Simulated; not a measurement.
Pa+, configuration [Rn] 5f2 7s2 (the NIST ground configuration).

Method: scalar-relativistic Kohn-Sham, LDA (Slater exchange, VWN5 correlation), spin-polarised, spherical densities, finite nucleus; open shells are filled with parallel spins first (spin-orbit coupling, left out, can overturn this in heavy ions); Fermi nuclear charge, rms radius 5.6995 fm; computed with a radial shooting solver on a logarithmic mesh with Libxc functionals.

Energy parts (eV):
| part | energy |
|---|---|
| total | -739519.72 |
| kinetic | 864486.24 |
| electron-nucleus | -1867191.45 |
| Hartree | 275398.76 |
| exchange-correlation | -12213.26 |

Orbitals (lengths in bohr, moments of r in powers of bohr; <r^-3> diverges for s and p1/2):
orbital	occ.	eigenvalue (eV)	<r^2>	<r>	<r^-3>	<1/r>
1s up	1	-112812.0	0.0002705	0.01389	-	120.1
1s down	1	-112812.0	0.0002705	0.01389	-	120.1
2s up	1	-21014.74	0.004046	0.05831	-	28.31
2s down	1	-21014.74	0.004046	0.05831	-	28.31
2p up	3	-17544.84	0.003593	0.05414	45310	23.81
2p down	3	-17544.83	0.003593	0.05414	45310	23.81
3s up	1	-5290.728	0.02591	0.1504	-	10.45
3s down	1	-5290.579	0.02591	0.1504	-	10.45
3p up	3	-4324.224	0.02765	0.1543	10940	9.178
3p down	3	-4324.071	0.02765	0.1543	10940	9.178
3d up	5	-3466.962	0.02300	0.1403	1229	8.529
3d down	5	-3466.840	0.02300	0.1403	1229	8.529
4s up	1	-1342.390	0.1201	0.3262	-	4.558
4s down	1	-1342.276	0.1201	0.3262	-	4.557
4p up	3	-1026.263	0.1398	0.3509	2860	4.021
4p down	3	-1026.158	0.1398	0.3509	2860	4.021
4d up	5	-702.1245	0.1528	0.3644	291.9	3.632
4d down	5	-702.0111	0.1528	0.3644	291.9	3.632
4f up	7	-356.5343	0.1539	0.3623	64.76	3.287
4f down	7	-356.3734	0.1539	0.3622	64.77	3.287
5s up	1	-301.8014	0.5201	0.6821	-	2.047
5s down	1	-301.2587	0.5193	0.6816	-	2.049
5p up	3	-204.4876	0.6625	0.7683	667.9	1.767
5p down	3	-203.7773	0.6611	0.7675	670.0	1.769
5d up	5	-100.8565	0.9360	0.9077	54.78	1.457
5d down	5	-99.9524	0.9336	0.9064	55.04	1.459
5f up	2	-10.1366	2.949	1.540	4.823	0.8725
5f down	0	-9.1841	3.086	1.568	4.744	0.8634
6s up	1	-53.6192	2.525	1.504	-	0.8750
6s down	1	-52.5866	2.538	1.508	-	0.8726
6p up	3	-30.1247	3.825	1.845	109.6	0.7002
6p down	3	-29.2837	3.874	1.856	107.6	0.6955
7s up	1	-10.0474	15.38	3.713	-	0.3382
7s down	1	-9.8394	15.74	3.756	-	0.3337

The highest occupied level is 7s down at -9.839 eV. The density falls to 0.001 e/bohr^3 at r = 5.02 bohr. The electron density at the nucleus is 6.27e+06 e/bohr^3 (large components only). Spin moment in Bohr magnetons: 2. Summed over all electrons, <r^2> = 84.78 bohr^2, which gives a Langevin (diamagnetic) susceptibility term of -67.1 x 10^-6 cm^3/mol. The spin density at the nucleus is -0.11 e/bohr^3 (1s 0.03, 2s -0.54, 3s -2.66, 4s 2.09, 5s -13.87, 6s 8.61, 7s 6.23). For comparison, the ionisation energy in NIST's Atomic Spectra Database is 11.9 eV (semi-empirical). In exact Kohn-Sham theory the highest level is minus the ionisation energy, but local and semilocal functionals leave it too shallow, through self-interaction and a potential that decays too fast; potentials with the right tail come closer.

Time and hardware: the calculation behind this took 0.24 s (wall time) on one thread (processor not recorded).
